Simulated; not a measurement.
```yaml
crystal:
  periodic: [false, false, false]
  atoms:
    - {symbol: Cu, position_ang: [0.208586, -0.527267, -1.153177]}
    - {symbol: C, position_ang: [0.212908, -0.551756, 0.754820]}
    - {symbol: N, position_ang: [1.188522, -0.155451, 1.603006]}
    - {symbol: C, position_ang: [0.840465, -0.306824, 2.926809]}
    - {symbol: C, position_ang: [-0.416254, -0.824098, 2.923079]}
    - {symbol: N, position_ang: [-0.763314, -0.958752, 1.597208]}
    - {symbol: H, position_ang: [2.072561, 0.208701, 1.271760]}
    - {symbol: H, position_ang: [1.497295, -0.041781, 3.750036]}
    - {symbol: H, position_ang: [-1.073488, -1.099973, 3.742416]}
    - {symbol: H, position_ang: [-1.646006, -1.321342, 1.260686]}
    - {symbol: Se, position_ang: [0.219307, -0.538014, -3.422488]}
    - {symbol: C, position_ang: [-0.484048, 1.269226, -3.750460]}
    - {symbol: H, position_ang: [-1.494584, 1.390178, -3.336711]}
    - {symbol: H, position_ang: [-0.535717, 1.415859, -4.838691]}
    - {symbol: H, position_ang: [0.173765, 2.041284, -3.328292]}
basis:
  gaussian: {orbitals: STO-3G, nuclear_model: gaussian}
hamiltonian: {xc: {name: r2SCAN}}
scf: {omitted_lower_state_checks: [starts]}
output: {forces: true}
```

```sh
$ dft run in.yaml --threads 4 --pin off --events-out ev --progress --plain --max-ram 4787MiB
```

Output, abridged:

```
Functional definition: r2SCAN
861 factors; integrals over basis functions are off by at most 5.9e-4 eV
mean field evaluation 1: about -115194.3788 eV, gradient 2.1e2 eV
mean field evaluation 2: about -115018.5429 eV, gradient 2.6e2 eV
mean field evaluation 4: about -115747.6077 eV, gradient 1.4e2 eV
mean field evaluation 8: about -115747.4621 eV, gradient 1.4e2 eV
mean field evaluation 16: about -115888.5241 eV, gradient 6.3e1 eV
mean field evaluation 32: about -115901.7850 eV, gradient 1.4e-5 eV
mean field -115901.78500734 eV, -4259.3120379683 hartree, gradient 2.2e-6 eV, S^2 0.000000; 0 other end points of the search recorded, 0 dependent functions left out
reference -115901.78501639 eV, -4259.3120383009 hartree; 54, 54 occupied and 19, 19 virtual orbitals, 861 factors
Total energy: -115901.78501639 eV, -4259.3120383009 hartree
Atom 0 at     0.208586    -0.527267    -1.153177 Å, force     0.069496    -0.187946     2.234976 eV/Å
Atom 1 at     0.212908    -0.551756     0.754820 Å, force     0.008861     0.047245    -9.826347 eV/Å
Atom 2 at     1.188522    -0.155451     1.603006 Å, force     2.121265     0.870371     0.714347 eV/Å
Atom 3 at     0.840465    -0.306824     2.926809 Å, force     0.027660    -0.014776     1.927674 eV/Å
Atom 4 at    -0.416254    -0.824098     2.923079 Å, force    -0.020239    -0.030344     1.926828 eV/Å
Atom 5 at    -0.763314    -0.958752     1.597208 Å, force    -2.126493    -0.872223     0.702280 eV/Å
Atom 6 at     2.072561     0.208701     1.271760 Å, force     1.318540     0.544095    -0.473766 eV/Å
Atom 7 at     1.497295    -0.041781     3.750036 Å, force     0.176055     0.068325     0.152421 eV/Å
Atom 8 at    -1.073488    -1.099973     3.742416 Å, force    -0.174551    -0.074705     0.151253 eV/Å
Atom 9 at    -1.646006    -1.321342     1.260686 Å, force    -1.316260    -0.542760    -0.481580 eV/Å
Atom 10 at     0.219307    -0.538014    -3.422488 Å, force     0.026441    -0.087386     3.471495 eV/Å
Atom 11 at    -0.484048     1.269226    -3.750460 Å, force    -0.182404     0.468735    -0.587407 eV/Å
Atom 12 at    -1.494584     1.390178    -3.336711 Å, force     0.110083    -0.098020     0.055549 eV/Å
Atom 13 at    -0.535717     1.415859    -4.838691 Å, force    -0.023319     0.058387    -0.022879 eV/Å
Atom 14 at     0.173765     2.041284    -3.328292 Å, force    -0.015134    -0.148998     0.055154 eV/Å
Dipole moment:    -0.095476     0.236966     1.020766 e Å
Checks for a lower state left out: starts
```

It took 18 s on 4 threads of Arm Neoverse V1 on a shared host.
